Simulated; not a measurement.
All-electron atom: Hf2+ in [Xe] 4f14 5d2.

Calculated with a radial shooting solver on a logarithmic mesh with Libxc functionals: scalar-relativistic Kohn-Sham, TASK exchange with Perdew-Wang LDA correlation, spin-unpolarised, spherical densities, finite nucleus; meta-GGA in the generalised Kohn-Sham scheme; Fermi nuclear charge, rms radius 5.347 fm.

Energy parts (eV):
total: -410207.91
kinetic: 449288.86
electron-nucleus: -1010986.69
Hartree: 159795.61
exchange-correlation: -8305.68

Orbitals (lengths in bohr, moments of r in powers of bohr; <r^-3> diverges for s and p1/2):
orbital  occ.  eigenvalue (eV)      <r>  <r^-3>
1s          2        -65373.76  0.01900       -
2s          2        -11224.80  0.08043       -
2p          6        -9858.385  0.07177   17770
3s          2        -2579.533   0.2088       -
3p          6        -2169.868   0.2086    3936
3d         10        -1682.973   0.1891   509.8
4s          2        -537.2663   0.4693       -
4p          6        -402.1044   0.4986   902.8
4d         10        -226.2942   0.5361   99.33
4f         14         -31.7598   0.6731   15.63
5s          2         -85.4332    1.141       -
5p          6         -52.6263    1.334   122.9
5d          2         -15.3942    2.026   6.486

The highest occupied level is 5d at -15.394 eV. The density falls to 0.001 e/bohr^3 at r = 3.63 bohr. Summed over all electrons, <r^2> = 39.41 bohr^2, which gives a Langevin (diamagnetic) susceptibility term of -31.2 x 10^-6 cm^3/mol. For comparison, the ionisation energy in NIST's Atomic Spectra Database is 22.55 eV (theoretical). In exact Kohn-Sham theory the highest level is minus the ionisation energy, but local and semilocal functionals leave it too shallow, through self-interaction and a potential that decays too fast; potentials with the right tail come closer. The electron density at the nucleus is 1.287e+06 e/bohr^3 (large components only).

Beside tabulated values, note that spin-unpolarised runs miss the spin-polarisation part of the exchange energy of open shells.

Empty levels of this run are not shown, since the potential may be unsettled where no density lies.

Cost: the calculation behind this took 0.17 s of wall time on one thread (processor not recorded).
